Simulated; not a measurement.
Results of a calculation; reference values are marked as such.
Exchange energies: the exact (Fock) value of the Kohn-Sham orbitals and density-functional approximations, as 100 (|E| - |E exact|)/|E exact|, negative where the magnitude is too small. Species: Eu [Xe] 4f7 6s2; Og [Rn] 5f14 6d10 7s2 7p6; Rg [Rn] 5f14 6d10 7s1; Mc [Rn] 5f14 6d10 7s2 7p3. Level of theory: non-relativistic Kohn-Sham, exchange-only B88, spin-polarised, spherical densities, point nucleus (a radial shooting solver on a logarithmic mesh with Libxc functionals). Every spin shell is full or empty, so the densities are truly spherical. Functionals are evaluated on that one density, not self-consistently.

| functional | Eu | Og | Rg | Mc |
|---|---|---|---|---|
| exact (hartree) | -230.254 | -645.709 | -586.847 | -620.405 |
| LDA | -4.20 | -3.22 | -3.29 | -3.26 |
| B88 | +0.20 | +0.01 | +0.02 | +0.01 |
| PBEsol | -1.89 | -1.57 | -1.59 | -1.58 |
| OPTX | +1.69 | +2.29 | +2.24 | +2.27 |
| AM05 | -3.94 | -3.09 | -3.15 | -3.12 |
| B86b | +0.15 | -0.07 | -0.05 | -0.07 |
| G96 | +0.56 | +0.45 | +0.45 | +0.44 |
| APBE | +0.43 | +0.14 | +0.16 | +0.14 |
| revTPSS | -0.78 | -0.90 | -0.90 | -0.90 |
| SCAN | +0.22 | -0.09 | -0.06 | -0.08 |
| MS2 | -0.50 | -0.71 | -0.70 | -0.72 |
| Tao-Mo | -0.69 | -0.85 | -0.84 | -0.85 |
| MVS | +0.15 | -0.02 | +0.01 | -0.01 |

Time and hardware: 4 timed runs behind this took 0.2 to 0.27 s of wall time each, on one thread (processor not recorded).
